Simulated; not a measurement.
C₂₁H₂₈⁺, a nanocrystal cut from hexagonal diamond. The state is a doublet with charge 1. Geometry PBE-D4/def2-SVP, that of the neutral singlet.

```xyz
49

C    -0.1633   -2.6118   -1.6580
C     0.3837   -1.1818   -1.8930
C    -2.1318    0.4592   -1.4800
C    -1.5275    1.8486   -1.7903
C    -1.9020   -1.6816   -0.1202
C    -0.7599   -2.7040   -0.2421
C    -1.3725   -0.2308   -0.3267
C     0.1650   -0.2981   -0.6478
C    -0.4366    2.1711   -0.7643
C     0.7152    1.1539   -0.8728
C     0.3460   -2.3939    0.7805
C     0.8961   -0.9497    0.5820
C     2.4209   -0.9835    0.3436
C     1.8329    1.4519    0.1447
C     2.9621    0.4258    0.0080
C    -1.5610    0.6563    0.9406
C    -1.0032    2.1071    0.6684
C    -0.8480    0.0310    2.1415
C     0.6473   -0.0434    1.8251
C     0.1162    2.4643    1.6595
C     1.2225    1.4018    1.5599
H    -0.9423   -2.8667   -2.4070
H     0.6415   -3.3682   -1.7722
H    -0.1038   -0.7044   -2.7670
H     1.4647   -1.2010   -2.1391
H    -2.1272   -0.1888   -2.3801
H    -3.1976    0.5423   -1.1767
H    -1.0878    1.8705   -2.8101
H    -2.3084    2.6372   -1.7683
H    -2.6770   -1.9114   -0.8822
H    -2.4065   -1.7831    0.8637
H    -1.1539   -3.7274   -0.0679
H    -0.0346    3.1912   -0.9497
H     1.1462    1.2191   -1.8970
H     1.1689   -3.1302    0.6590
H    -0.0348   -2.5344    1.8140
H     2.6645   -1.7074   -0.4606
H     2.8947   -1.3881    1.2637
H     2.2278    2.4743   -0.0435
H     3.3632    0.4599   -1.0272
H     3.8023    0.7008    0.6793
H    -2.6527    0.7140    1.1434
H    -1.8313    2.8418    0.7594
H    -1.2537   -0.9768    2.3570
H    -1.0306    0.6191    3.0628
H     1.1875   -0.5028    2.6816
H     0.5328    3.4640    1.4102
H    -0.2735    2.5423    2.6941
H     2.0194    1.6216    2.3018
```

Single mean-field runs in def2-TZVP are fitted with def2-universal-jkfit. At PBE-D4/def2-TZVP the gap within one spin of the charge 1 doublet nearly closes, so an electron or hole may be smeared out by delocalisation error.

Question: Estimate the α-spin orbital energies around the gap (eV) with PBE-D4/def2-TZVP, PBE0-D4/def2-TZVP.

Answer: 
```json
{"orbital": "HOMO−5", "PBE-D4/def2-TZVP": "-10.88", "PBE0-D4/def2-TZVP": "-12.25"}
{"orbital": "HOMO−4", "PBE-D4/def2-TZVP": "-10.85", "PBE0-D4/def2-TZVP": "-12.06"}
{"orbital": "HOMO−3", "PBE-D4/def2-TZVP": "-10.67", "PBE0-D4/def2-TZVP": "-12.01"}
{"orbital": "HOMO−2", "PBE-D4/def2-TZVP": "-9.97", "PBE0-D4/def2-TZVP": "-11.24"}
{"orbital": "HOMO−1", "PBE-D4/def2-TZVP": "-9.95", "PBE0-D4/def2-TZVP": "-11.20"}
{"orbital": "HOMO", "PBE-D4/def2-TZVP": "-9.78", "PBE0-D4/def2-TZVP": "-11.01"}
{"orbital": "LUMO", "PBE-D4/def2-TZVP": "-3.49", "PBE0-D4/def2-TZVP": "-2.66"}
{"orbital": "LUMO+1", "PBE-D4/def2-TZVP": "-3.04", "PBE0-D4/def2-TZVP": "-2.16"}
{"orbital": "LUMO+2", "PBE-D4/def2-TZVP": "-2.78", "PBE0-D4/def2-TZVP": "-1.98"}
{"orbital": "LUMO+3", "PBE-D4/def2-TZVP": "-2.78", "PBE0-D4/def2-TZVP": "-1.92"}
{"orbital": "LUMO+4", "PBE-D4/def2-TZVP": "-2.42", "PBE0-D4/def2-TZVP": "-1.57"}
{"orbital": "LUMO+5", "PBE-D4/def2-TZVP": "-2.31", "PBE0-D4/def2-TZVP": "-1.50"}
{"orbital": "β HOMO", "PBE-D4/def2-TZVP": "-9.74", "PBE0-D4/def2-TZVP": "-10.95"}
{"orbital": "β LUMO", "PBE-D4/def2-TZVP": "-9.74", "PBE0-D4/def2-TZVP": "-9.59"}
```

Wall time of the runs with 49 atoms in the input: PBE0-D4/def2-TZVP single point, 27 s; PBE-D4/def2-TZVP single point, 39 s. They ran on one NVIDIA H100 GPU, with 2 threads of AMD EPYC 7R13. Launch command: `dft run in.yaml --threads 2 --pin off --events-out ev --progress --plain --max-ram 32768MiB --backend cuda --devices 0, --max-vram 18GiB`. Each time covers all that its run computed. The hosts and some GPUs were shared, and the program was a development build.
